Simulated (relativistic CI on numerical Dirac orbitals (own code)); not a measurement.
## What each ingredient does to the levels of Cf⁷⁴⁺

Base calculation: Dirac-Coulomb-Breit CI, orbitals from a KLI potential per configuration, model QED, unscaled Slater integrals.

Configuration list (outside the closed core [Ne]): 3s²3p⁶3d⁶, 3s²3p⁵3d⁷, 3s²3p⁴3d⁸, 3s3p⁶3d⁷, 3p⁶3d⁸, 3s3p⁵3d⁸, 3s²3p⁶3d⁵4s, 3s²3p⁶3d⁵4p, 3s²3p⁴3d⁷4s, 3s²3p⁶3d⁵4d, 3s²3p⁵3d⁶4s, 3s²3p⁴3d⁷4p, 3s²3p⁶3d⁵4f, 3s²3p⁴3d⁷4d, 3s²3p⁵3d⁶4p, 3s3p⁵3d⁷4s, 3s²3p⁶3d⁴4s², 3s²3p⁵3d⁶4d, 3s3p⁶3d⁶4s, 3s²3p⁶3d⁵5s, 3s²3p⁵3d⁵4s², 3p⁶3d⁷4s, 3p⁶3d⁷4d, 3s3p⁶3d⁵4s². Levels of other configurations are missing.

Variants: (1) Breit term removed. Shifts of the energy above 3s²3p⁶3d⁶ ³F4, in eV, for the lowest level and the first level of each name with at least 55 % of one term (blank where a level changes its place among those of its configuration and J or its character, or is not in the variant):

```csv
Level,Base,Δ(1)
3s²3p⁶3d⁶ ³F4,0.00,0.00
3s²3p⁶3d⁶ ³P0,42.94,-4.27
3s²3p⁶3d⁶ ³H6,264.79,+9.73
3s²3p⁶3d⁶ ³G5,265.80,+7.49
3s²3p⁶3d⁶ ³P1,303.79,+1.16
3s²3p⁶3d⁶ ³F3,303.81,+3.47
3s²3p⁶3d⁶ ⁵D2,518.24,+6.80
3s²3p⁶3d⁶ ⁵D0,521.87,+5.70
3s²3p⁶3d⁶ ³H5,530.16,+12.14
3s²3p⁶3d⁶ ¹I6,533.29,+14.90
3s²3p⁶3d⁶ ¹S0,626.18,+4.52
3s²3p⁵3d⁷ ⁵G°6,728.20,+10.23
3s²3p⁵3d⁷ ³P°0,745.34,+5.55
3s²3p⁵3d⁷ ³F°4,768.34,+6.26
3s²3p⁵3d⁷ ⁵G°5,993.39,+13.15
3s²3p⁵3d⁷ ³I°7,1018.54,+18.41
```

At this charge energies of transitions that change n are usually good to better than 1 %, and those within a shell (Δn = 0) to a few per cent.

Ionisation energy from the two ground configurations alone: base 9479.58 eV; Breit term removed 9485.6 eV. The NIST ASD value (theoretical) is 9480 eV.

LS names give the leading component of a level, which can be under half, so a name can repeat, a term be missing and a line seem to break the LS rules.

Cost: of two timed runs behind this, the shorter took 16 s of wall time and the longer 19 s, on one thread (processor not recorded).
